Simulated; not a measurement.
Values are calculated unless marked as measured or tabulated.
Species: the thallium ion Tl3+. Configuration: [Kr] 4d10 4f14 5s2 5p4 5d10 6d2 (not the ground configuration). Level of theory: scalar-relativistic Kohn-Sham, PBE, spin-polarised, spherical densities, finite nucleus; open shells are filled with parallel spins first (spin-orbit coupling, left out, can overturn this in heavy ions); Fermi nuclear charge, rms radius 5.4759 fm (a radial shooting solver on a logarithmic mesh with Libxc functionals).

Radial electron density D(r) = 4 pi r^2 rho(r):

r (bohr)  D(r) (e/bohr)  spin D(r)
0.0029            47.69   0.000419
0.003961          66.29    0.00127
0.005412          86.54    0.00359
0.007334          103.7    0.00924
0.01002           112.6     0.0229
0.01369           109.7     0.0517
0.01855           101.3      0.102
0.02534           104.0      0.170
0.03462           128.4      0.210
0.04693           151.9      0.153
0.06411           141.4     0.0353
0.08758           119.7      0.128
0.1187            135.1      0.412
0.1622            134.6      0.215
0.2215            87.79     0.0312
0.3002            86.68      0.814
0.4102            89.27      0.415
0.5603            47.52      0.265
0.7594            25.62       2.60
1.037             19.48       2.81
1.417             9.593      0.806
1.921             2.752      0.218
2.624             1.009      0.689
3.585            0.7520      0.738
4.859            0.2407      0.241
6.638           0.02145     0.0215
9.068         0.0003494   0.000349

D(r) has 4 maxima, at r = 0.0108, 0.0504, 0.140, 0.361 bohr, and minima at 0.0211, 0.0897, 0.256 bohr, inside which lie 1.89, 10.97, 30.06 electrons.

Run time: the calculation behind this took 0.3 s (wall time) on one thread (processor not recorded).
